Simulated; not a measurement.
Final energies of [Zn(OH)2]+ in kcal/mol relative to the state "doublet", each level at its own relaxed geometry (unnamed code in def2-TZVP; the program runs unrestricted). These are local relaxations, not a global search.

The multiplicity alone is fixed; the levels may sit in different spatial states of the open shells.

The structure taken as zero, at PBE0/def2-TZVP:

```xyz
5

Zn     0.0099    -0.2065    -0.0281
O      1.3520    -0.1123    -1.1869
H      1.7560     0.7282    -1.4592
O     -1.3200    -0.5524     1.0964
H     -1.7980     0.1430     1.5779
```
Charge +1, spin multiplicity 2.

```
state                         ends at PBE0 as   PBE  r2SCAN  B3LYP (VWN5)  PBE0
-------  ------------------------------------  ----  ------  ------------  ----
doublet  bonds of the start, bent, 172° (C2v)   0.0     0.0           0.0   0.0
quartet    bonds of the start, bent, 85° (C2)  85.2    74.5          67.9  65.8
```
